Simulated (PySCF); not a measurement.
Structure problem from calculated spectra and properties.

Elements present: C, H, N, O and Si. Monoisotopic mass: 131.0766 u.

| Property | Result |
| --- | --- |
| Rotational structure | rotational constants A, B, C: 3.920, 0.892, 0.827 GHz [PBE0-D3(BJ)/def2-SVP] |
| 13C NMR | chemical shifts (computed TMS as zero) by class: 77.6 (1 C), 61.3 (1 C), 52.9 (1 C), 44.6 (1 C), 11.5 (1 C) ppm [GIAO PBE/pcSseg-1] |
| Dipole | 1.77 D [PBE0/def2-SVPD] |
| NMR, other nuclei | isotropic shieldings of nuclei other than C and H, by class: 236 (1 N), 302 (1 O), 356 (1 Si) ppm [GIAO PBE/pcSseg-1] |
| Polarisability | 98.5 au [PBE0/def2-SVPD] |
| 1H NMR | chemical shifts (computed TMS as zero) by class: 5.14 (1 H), 5.14 (1 H), 3.42 (3 H), 3.37 (1 H), 3.36 (1 H), 3.22 (1 H), 3.01 (1 H), 2.02 (1 H), 1.54 (1 H), 0.66 (1 H), -0.31 (1 H) ppm [GIAO PBE/pcSseg-1] |
| UV, first state | lowest singlet excitation: 5.72 eV (217 nm, f = 0.006) [TDDFT PBE0/def2-SVPD] |
| XPS | Si2p3/2 106.3, C1s 289.7, C1s 290.5, C1s 291.1, C1s 291.9, C1s 292.2, N1s 404.0, O1s 538.3, Si1s 1846.1 eV [ΔSCF SCAN, pcX-2 on the ionised atom, pcseg-1 elsewhere, spin-free X2C, 2p3/2 from a spin–orbit splitting computed afterwards within the 2p shell] |

Electronic properties: PySCF, gas phase, density fitting. Levels stand in brackets. Isolated species at its PBE0-D3(BJ)/def2-SVP geometry (one conformer only). NMR values are class means; diastereotopic atoms form classes of their own.

Problem. Which formula fits the mass and the elements?

Solution. C5H13NOSi (calculated 131.0766). No other formula that holds each of these elements comes within 0.0003 u with a fitting electron parity and a possible valence count.

Problem. Propose a structure and show how it fits.

Solution. Numbering: `[CH3:1][O:2][CH2:3][C@@H:4]1[CH2:5][NH:6][SiH2:7][CH2:8]1`. Its formula, C5H13NOSi, gives 1 degree of unsaturation: 1 ring and 0 π bonds in the structure found. 5 carbons fall into 5 classes; from least to most shielded: chain sp3 carbon bound to oxygen [C3] (77.6 ppm), methoxy carbon [C1] (61.3 ppm), ring sp3 carbon bound to nitrogen [C5] (52.9 ppm), sp3 CH carbon [C4] (44.6 ppm), ring sp3 carbon bound to silicon [C8] (11.5 ppm). Hydrogen classes from least to most shielded: 1 H on an SiH2 silicon, Si7 (5.14 ppm), 1 H on an SiH2 silicon, Si7 (5.14 ppm), 3 H on a methoxy carbon, C1 (3.42 ppm, a mean of values up to 0.6 ppm apart in this geometry), 1 H on an sp3 carbon bound to oxygen, C3 (3.37 ppm), 1 H on an sp3 carbon bound to oxygen, C3 (3.36 ppm), 1 H on an sp3 carbon bound to nitrogen, C5 (3.22 ppm), 1 H on an sp3 carbon bound to nitrogen, C5 (3.01 ppm), 1 H on an sp3 CH carbon, C4 (2.02 ppm), 1 H on an sp3 carbon bound to silicon, C8 (1.54 ppm), 1 H on an sp3 carbon bound to silicon, C8 (0.66 ppm), 1 H on a silicon-bound nitrogen, N6 (-0.31 ppm). The other shieldings belong to: 236 ppm, silicon-bound nitrogen [N6]; 302 ppm, ether oxygen [O2]; 356 ppm, SiH2 silicon [Si7]. The core levels belong to: Si2p3/2 106.3 eV, SiH2 silicon [Si7]; C1s 289.7 eV, sp3 carbon bound to silicon [C8]; C1s 290.5 eV, sp3 CH carbon [C4]; C1s 291.1 eV, sp3 carbon bound to nitrogen [C5]; C1s 291.9 eV, sp3 carbon bound to oxygen [C3]; C1s 292.2 eV, methoxy carbon [C1]; N1s 404.0 eV, silicon-bound nitrogen [N6]; O1s 538.3 eV, ether oxygen [O2]; Si1s 1846.1 eV, SiH2 silicon [Si7]. The optimised geometry has point group C1 and is an asymmetric top. Structure: `COC[C@@H]1CN[SiH2]C1`. Computed isomers that give other values at the same levels: `C[C@@H]1CN[Si@H](O)[C@H]1C` (rotational constant A: 2.004 GHz; this holds for the one conformer computed). The assignments are read from this structure; whether some other isomer fits the data as well wasn't checked. The mirror image fits equally.

Cost: 5 timed runs behind this (inputs of 21 atoms) needed 2.2 to 9.1 min of wall time each (median 4.3 min), on one thread of AMD EPYC or Arm Neoverse V1. Among them: PBE/pcSseg-1 NMR shielding, 2.2 min; PBE0-D3(BJ)/def2-SVP geometry optimisation (2 runs), 2.9 to 4.3 min each; TDDFT PBE0/def2-SVPD, 9.1 min. The times give a sense of scale, and aren't a controlled comparison. The hosts were shared with other jobs.
